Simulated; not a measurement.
Reactions of `CC(C)(C)CO`.

Calculated with an electronic-structure code (gas phase, PBE0-D4/def2-TZVP geometries, no zero-point term in ΔE). CCSD(T)/CBS adds triple-zeta CCSD(T) − MP2 to the extrapolated MP2 energy (def2 sets, frozen cores). This one scheme is used for every species. Functionals use def2-TZVPP. B3LYP here is the variant with VWN-RPA as its local correlation; programs differ in this. Triplets are unrestricted, without spin–orbit coupling. def2 core potentials past Kr. For Ga, In outer-core shells are correlated without core-valence functions, which leaves a few kJ/mol of doubt a bond. Scalar relativity is left out up to krypton. One conformer a species, not always the lowest. Close contacts that the SMILES don't draw, and that count in the energies: O···Ga 2.22 Å in `C[C](C)([GaH2])CO`.

```csv
reaction,B3LYP-D4 (kJ/mol),ωB97X-V (kJ/mol),HF/CBS(def2) (kJ/mol),r2SCAN-D4 (kJ/mol)
`CC(C)(C)CO` → `CC(C)C(C)O`,-4,-4,-8,-4
`CC(C)(C)CO` + `[GaH3]` → `C[C](C)([GaH2])CO` + CH₄,-46,-39,-23,-48
`CC(C)(C)CO` + H₂ → `CC(C)CO` + CH₄,-65,-60,-88,-61
`CC(C)(C)CO` + `[CH3][InH2]` → `C[CH2][InH2]` + `CC(C)CO`,20,24,15,24
`CC(C)(C)CO` + `BC(O)[SiH3]` → `BC([SiH3])OC` + `CC(C)CO`,42,47,40,46
`CC(C)(C)CO` → `CC(C)CCO`,8,10,2,11
`CC(C)(C)CO` → `[CH2]` (triplet) + `CC(C)(C)O`,410,430,265,394
`CC(C)(C)CO` → `COC(C)(C)C`,27,30,25,30
`CC(C)(C)CO` + `N=CF` → `OC/N=C\F` + `CC(C)C`,7,12,-1,10
`CC(C)(C)CO` + NH₃ → `CC(C)(C)N` + CH₃OH,35,37,24,38
```

Give the CCSD(T)/CBS values in the same order. (Estimate.)

Computed: -3, -50, -57, 24, 53, 12, 420, 35, 17, 40 kJ/mol.

Largest T1 diagnostic: 0.013, for `N=CF`.

Wall times of runs on species here (2 to 18 atoms): PBE0-D4/def2-TZVPP single point (21 runs), 0.05 to 6.5 s each on 2 to 4 threads, plus one NVIDIA H100 GPU for 5 of the runs; PBE0-D4/def2-TZVP vibrational analysis (13 runs), 0.15 s to 5.1 min each on 2 to 4 threads. They ran on various AMD EPYC, Arm Neoverse and Intel Xeon processors (where recorded). Some hosts and some GPUs were shared, and the program was a development build.
